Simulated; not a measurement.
All-electron atom: Po59+ in [Ar] 3d7 (the NIST ground configuration). Calculated with a radial shooting solver on a logarithmic mesh with Libxc functionals: non-relativistic Kohn-Sham, LDA (Slater exchange, Perdew-Wang correlation), spin-unpolarised, spherical densities, point nucleus; relativity is left out, which matters for an element this heavy.

Normalised radial functions P(r) = r R(r), r in bohr:

```
   r/bohr * 2p, o 3s, + 3p (the largest magnitude, 3.89, reaches the edge; | marks zero, & curves that meet)
0.0007413                             &o
0.0009274                             & o
 0.001151                             & o
 0.001429                             & o
 0.001787                             &  o
 0.002218                             &  o
 0.002753                             +*  o
 0.003444                             +*  o
 0.004274                             |&   o
 0.005305                             |+*   o
 0.006637                             |+ *  o
 0.008237                             | + *  o
  0.01022                             |  +  *o
  0.01279                             |   + o *
  0.01587                             |    o+    *
   0.0197                             | o    +      *
  0.02465                            o|        +        *
  0.03059                        o    |          +          *
  0.03796                     o       |          +             *
   0.0475                  o          |         +                *
  0.05895                  o          |      +                  *
  0.07316                      o      | +                    *
  0.09153                       +     |o                *
   0.1136                +            |        o  *
    0.141           +                 |     *         o
   0.1764           +                 |  *               o
   0.2189              +              |*              o
   0.2717                    +        *         o
   0.3399                         +   *   o
   0.4218                            +*o
   0.5236                             &
```

2p: eigenvalue -17315.7 eV, 0 radial nodes, <r> = 0.0636 bohr, 90 % of the charge inside 0.102 bohr. 3s: eigenvalue -6775.6 eV, 2 radial nodes at r = 0.0231, 0.0901 bohr, <r> = 0.183 bohr, 90 % of the charge inside 0.264 bohr. 3p: eigenvalue -6564.3 eV, 1 radial node at r = 0.0774 bohr, <r> = 0.173 bohr, 90 % of the charge inside 0.255 bohr.

Cost: the run behind this needed 0.05 s on one thread (processor not recorded).
